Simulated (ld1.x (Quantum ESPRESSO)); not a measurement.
**LDA (PZ) PAW dataset for Am, scalar-relativistic all-electron reference.**

ld1.x (Quantum ESPRESSO) 7.5 input, shortened:

```
&input
   title='Am', zed=95., rel=1, dft='PZ', iswitch=3,
   config='[Rn] 5f6 6d1 7s2 7p0'
 /
 &inputp
   pseudotype=3, lpaw=.true., tm=.true., lloc=-2, rcloc=2.75,
   nlcc=.true., new_core_ps=.true., rcore=1.35,
   which_augfun='BESSEL', rmatch_augfun=1.85
 /
6
6S  1  0   2.00   0.00  2.00  2.65  0.0
7S  2  0   2.00   0.00  2.00  2.65  0.0
6P  2  1   6.00   0.00  2.20  2.50  0.0
7P  3  1   0.00   0.00  2.20  2.50  0.0
6D  3  2   1.00   0.00  2.95  3.20  0.0
6D  3  2   0.00   0.15  2.95  3.20  0.0
 &test
   configts(1)='6s2 6p6 6d1 7s2 7p0'
 /
```

All-electron outer shells of the reference configuration (LDA (PZ), scalar-relativistic, ld1.x):

```
shell  level (eV)  outermost node (bohr)  outermost maximum (bohr)
   5d     -115.65                   0.41                      0.75
   6s      -54.25                   0.73                      1.26
   6p      -25.48                   0.83                      1.50
   5f       -6.12                   0.41                      0.95
   7s       -4.63                   1.64                      3.27
   6d       -2.27                   1.00                      2.30
   7p       -1.19                   2.09                      4.81
```

Results:

| Quantity | Value |
| --- | --- |
| Cutoffs needed | 15 Ry and 25 Ry (the cutoffs (Ry, on a coarse ladder) from which the occupation-weighted sum of valence levels, in a spherical-Bessel basis at the reference potential, stays within 10 and 1 mRy of its value at 400 Ry) |
| Ghost test | no extra level below or beside the all-electron valence levels (s, p, d, f tested) (spherical-Bessel basis up to 400 Ry, 20 bohr box) |
| Configuration tests | test run stopped at test 2 of 9 (negative rho) |
| Lowest eigenvalue of the overlap operator | 0.08 (s channel) |

Generation and tests took about 1.5 s on one core of a shared server CPU.
